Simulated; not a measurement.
All-electron atom: Rn I in [Hg] 6p5 6d1 (not the ground configuration). All-electron calculation, scalar-relativistic Kohn-Sham, LDA (Slater exchange, Perdew-Wang correlation), spin-polarised, spherical densities, finite nucleus; open shells are filled with parallel spins first (spin-orbit coupling, left out, can overturn this in heavy ions); Fermi nuclear charge, rms radius 5.6915 fm. Program: a radial shooting solver on a logarithmic mesh with Libxc functionals.

Normalised radial functions P(r) = r R(r), r in bohr:

r         6s down
0.00275    0.0845
0.003279   0.0913
0.003879   0.0969
0.004625   0.1015
0.005515   0.1040
0.006524   0.1036
0.00778    0.0991
0.009203   0.0900
0.01097    0.0743
0.01309    0.0515
0.01548    0.0227
0.01846   -0.0142
0.02184   -0.0538
0.02604   -0.0961
0.03105   -0.1328
0.03673   -0.1549
0.0438    -0.1554
0.05181   -0.1270
0.06178   -0.0642
0.07308    0.0219
0.08714    0.1214
0.1039     0.2002
0.1229     0.2234
0.1466     0.1678
0.1734     0.0392
0.2068    -0.1360
0.2465    -0.2788
0.2916    -0.3109
0.3478    -0.1945
0.4114     0.0334
0.4906     0.2978
0.5803     0.4558
0.692      0.4269
0.8251     0.1852
0.9761    -0.1708
1.164     -0.5461
1.377     -0.7950
1.642     -0.8805
1.958     -0.7984
2.316     -0.6222
2.762     -0.4108
3.267     -0.2378
3.895     -0.1132
4.645     -0.0445
5.495     -0.0149
6.552     -0.0037
7.751     -0.0008
9.242     -0.0001
10.93     0.0000
13.04     0.0000
15.55     0.0000
18.39     0.0000
21.93     0.0000
25.94     0.0000
30.93     0.0000

6s down: eigenvalue -25.943 eV, 5 radial nodes at r = 0.0173, 0.0702, 0.181, 0.403, 0.904 bohr, <r> = 1.83 bohr, 90 % of the charge inside 2.64 bohr.

Cost: the run behind this took 0.44 s of wall time on one thread (processor not recorded).
